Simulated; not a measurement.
Born–Oppenheimer molecular dynamics of ClF$_{2}$HSi (5 atoms, charge 0, multiplicity 1). It starts from a relaxed structure.

The calculation used an electronic-structure code, RKS PBE/def2-SVP.

```yaml
ensemble: NVT, Langevin thermostat
time_step: 4 fs
steps_asked: 40
set_temperature: 400 K
friction: 0.05 /fs
seed: 340196
```

First frame:

```xyz
5
Properties=species:S:1:pos:R:3
Si 0.006 0.030 -0.020
F -0.021 0.014 1.599
H 1.409 0.000 -0.497
Cl -0.995 1.688 -0.682
F -0.775 -1.292 -0.535
```

(1) What does the run give?

(2) What happens to the structure?

(3) How do temperature and energy run in time?

Answers

(1) All steps were run.

| Property | Result |
| --- | --- |
| steps done | 40 |
| time covered | 160 fs |
| mean temperature over the second half | 363 K |
| spread of the potential energy over the second half | 8.8 meV per atom |
| mean potential energy of the second half above the start | 28.4 meV per atom |

A step of 4 fs is long for free X–H stretches (periods near 10 fs) and can bias their spread and the temperature. A run of 0.16 ps of so small a system gives no equilibrium averages.

(2) The same pairs are bonded in the first frame and the last. Pairs count as bonded within 1.25 times the sum of covalent radii (0.12 Å more for H–H). Another seed would give other details.

(3) 
| time (fs) | T (K) | potential energy less start (eV) |
| --- | --- | --- |
| 0 | 320 | 0.000 |
| 12 | 375 | 0.091 |
| 24 | 474 | 0.121 |
| 36 | 302 | 0.207 |
| 48 | 352 | 0.151 |
| 60 | 484 | 0.177 |
| 72 | 313 | 0.147 |
| 84 | 219 | 0.166 |
| 96 | 361 | 0.176 |
| 108 | 315 | 0.125 |
| 120 | 417 | 0.149 |
| 132 | 289 | 0.195 |
| 144 | 546 | 0.081 |
| 156 | 488 | 0.138 |

The run took 26 s on 1 thread of AMD EPYC 9R45 96-Core Processor (Zen 5) (shared host), peak memory 0.12 GiB.
